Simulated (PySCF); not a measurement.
## Orbital levels and atomic charges: C42H18

System: C42H18 (ribbon), SMILES c1ccc2c(c1)c1ccc3cc4cc5cccc6c7cccc8cc9cc%10ccc2c2c%10c%10c9c(c87)c(c56)c4c%10c3c12.

Cartesian coordinates (Å):
```
  1 C     7.4212   -0.9704   -0.4158
  2 C     7.4564    0.4052   -0.6535
  3 C     6.2904    1.1197   -0.6837
  4 C     5.0355    0.5093   -0.4812
  5 C     4.9999   -0.8906   -0.2381
  6 C     6.2210   -1.5951   -0.2145
  7 C     3.7444   -1.5467   -0.0272
  8 C     3.6575   -2.9439    0.2197
  9 C     2.4711   -3.5660    0.4193
 10 C     1.2474   -2.8457    0.3909
 11 C     0.0308   -3.4709    0.5935
 12 C    -1.1777   -2.7560    0.5647
 13 C    -2.4068   -3.3798    0.7679
 14 C    -3.6052   -2.6672    0.7393
 15 C    -4.8426   -3.3146    0.9478
 16 C    -6.0071   -2.6007    0.9159
 17 C    -5.9917   -1.2251    0.6784
 18 C    -4.8082   -0.5349    0.4668
 19 C    -4.7717    0.8986    0.2180
 20 C    -5.9175    1.6775    0.1736
 21 C    -5.8625    3.0518   -0.0650
 22 C    -4.6639    3.6759   -0.2658
 23 C    -3.4620    2.9355   -0.2333
 24 C    -2.2296    3.5558   -0.4358
 25 C    -1.0349    2.8398   -0.4062
 26 C     0.2077    3.4618   -0.6093
 27 C     1.3901    2.7456   -0.5788
 28 C     2.6483    3.3717   -0.7841
 29 C     3.8007    2.6607   -0.7526
 30 C     3.8159    1.2595   -0.5137
 31 C     2.5845    0.6061   -0.3056
 32 C     1.3699    1.3391   -0.3361
 33 C     0.1331    0.6967   -0.1298
 34 C    -1.0734    1.4316   -0.1619
 35 C    -2.3124    0.7917    0.0443
 36 C    -3.5145    1.5303    0.0114
 37 C    -2.3481   -0.6153    0.2883
 38 C    -3.5858   -1.2610    0.4959
 39 C    -1.1442   -1.3477    0.3203
 40 C     0.0974   -0.7055    0.1135
 41 C     1.2990   -1.4405    0.1455
 42 C     2.5487   -0.8011   -0.0614
 43 H     8.3399   -1.5378   -0.3914
 44 H     8.4023    0.9018   -0.8129
 45 H     6.3495    2.1797   -0.8695
 46 H     6.2260   -2.6575   -0.0330
 47 H     4.5573   -3.5359    0.2513
 48 H     2.4360   -4.6298    0.6054
 49 H     0.0049   -4.5359    0.7780
 50 H    -2.4331   -4.4443    0.9533
 51 H    -4.8481   -4.3793    1.1311
 52 H    -6.9539   -3.0956    1.0756
 53 H    -6.9383   -0.7089    0.6639
 54 H    -6.8886    1.2342    0.3253
 55 H    -6.7822    3.6178   -0.0900
 56 H    -4.6146    4.7392   -0.4510
 57 H    -2.2013    4.6204   -0.6209
 58 H     0.2367    4.5268   -0.7940
 59 H     2.6676    4.4364   -0.9677
 60 H     4.7290    3.1835   -0.9151
```

Method: B3LYP/6-31G*, gas phase, PySCF, fitting set def2-universal-JFIT up to Ne and JKFIT beyond, grid level 1.

The gap is small, so a closed-shell solution may not be the true ground state; the numbers describe that solution.

**Question.** Give the orbital energies near the gap.

**Answer.** 
```
orbital     eV
 HOMO-4  -6.35
 HOMO-3  -6.23
 HOMO-2  -6.06
 HOMO-1  -5.46
   HOMO  -4.18
   LUMO  -2.79
 LUMO+1  -1.41
 LUMO+2  -0.82
 LUMO+3  -0.78
```

**Question.** Give the partial charges of the non-hydrogen atoms.

**Answer.** 
```
atom  Mulliken    IAO  Hirshfeld
  C1     -0.13  -0.14      -0.04
  C2     -0.13  -0.14      -0.04
  C3     -0.21  -0.14      -0.04
  C4      0.07   0.00       0.00
  C5      0.07   0.00       0.00
  C6     -0.21  -0.14      -0.04
  C7      0.04   0.00       0.00
  C8     -0.20  -0.14      -0.04
  C9     -0.21  -0.14      -0.04
 C10      0.20   0.01       0.00
 C11     -0.35  -0.14      -0.04
 C12      0.22   0.01       0.00
 C13     -0.34  -0.14      -0.04
 C14      0.17   0.01       0.00
 C15     -0.20  -0.14      -0.04
 C16     -0.12  -0.14      -0.04
 C17     -0.24  -0.14      -0.04
 C18      0.10   0.00       0.00
 C19      0.10   0.00       0.00
 C20     -0.24  -0.14      -0.04
 C21     -0.12  -0.14      -0.04
 C22     -0.20  -0.14      -0.04
 C23      0.17   0.01       0.00
 C24     -0.34  -0.14      -0.04
 C25      0.22   0.01       0.00
 C26     -0.35  -0.14      -0.04
 C27      0.20   0.01       0.00
 C28     -0.21  -0.14      -0.04
 C29     -0.20  -0.14      -0.04
 C30      0.04   0.00       0.00
 C31      0.04   0.00       0.00
 C32     -0.03   0.00       0.00
 C33      0.03   0.00       0.00
 C34     -0.02   0.00       0.00
 C35      0.02   0.00       0.00
 C36      0.00   0.00       0.00
 C37      0.02   0.00       0.00
 C38      0.00   0.00       0.00
 C39     -0.02   0.00       0.00
 C40      0.03   0.00       0.00
 C41     -0.03   0.00       0.00
 C42      0.04   0.00       0.00
```

Cost: the TDDFT B3LYP/6-31G* run behind this (60 atoms in its input) took 12 min on 2 threads of Arm Neoverse N1, with a peak memory of 1.6 GiB. The host was shared with other jobs, which can slow a run.
